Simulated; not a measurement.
Reactions of F2H4O4Si2 (`O[SiH](O)O[Si](O)(F)F`).

Calculated with an electronic-structure code (gas phase, PBE0-D4/def2-TZVP geometries, no zero-point term in ΔE). CCSD(T)/CBS is the MP2 limit (def2-TZVPP, def2-QZVPP) plus CCSD(T) − MP2 in def2-TZVPP, frozen cores. This one scheme is used for every species. Open shells (•) are unrestricted, without spin–orbit coupling. Each species was taken in one conformer, which may not be the lowest.

Question: Order these by ΔE at CCSD(T)/CBS, lowest first. (An estimate is asked.)
A. `O[SiH](O)O[Si](O)(F)F` → `O[Si](O)(F)F` + `O[Si]O`
B. `O[SiH](O)O[Si](O)(F)F` + `CC[SiH](Cl)Cl` → `O[SiH](O)C[SiH](Cl)Cl` + `CO[Si](O)(F)F`
C. `O[SiH](O)O[Si](O)(F)F` + `N[SiH](O)F` → `O[SiH](F)N[Si](O)(F)F` + `O[SiH](O)O`
D. `O[SiH](O)O[Si](O)(F)F` + `CO[SiH](O)Cl` → `CO[Si](O)(F)F` + `O[SiH](O)O[SiH](O)Cl`
E. `O[SiH](O)O[Si](O)(F)F` + `CN[Si](F)(F)F` → `O[SiH](O)N[Si](F)(F)F` + `CO[Si](O)(F)F`
F. `O[SiH](O)O[Si](O)(F)F` + H₂ → `O[SiH](O)O[SiH](O)F` + H–F
G. `O[SiH](O)O[Si](O)(F)F` → `[O][SiH](O)O`• + `O[Si](F)F`•

Answer: D (+1.0 kcal/mol), C (+13.6 kcal/mol), E (+18.2 kcal/mol), F (+32.8 kcal/mol), B (+40.5 kcal/mol), A (+66.2 kcal/mol), G (+153.9 kcal/mol).

Largest T1 diagnostic: 0.015, for `[O][SiH](O)O`•.

Wall-clock times of runs on species here: PBE0-D4/def2-TZVP vibrational analysis (11 runs), 0.15 s to 4.2 min each. They ran on 2 to 4 threads of AMD EPYC 7R13 or Arm Neoverse V2 (where recorded), plus one NVIDIA H100 GPU for one of the runs. Some shared hosts and GPUs; development build.
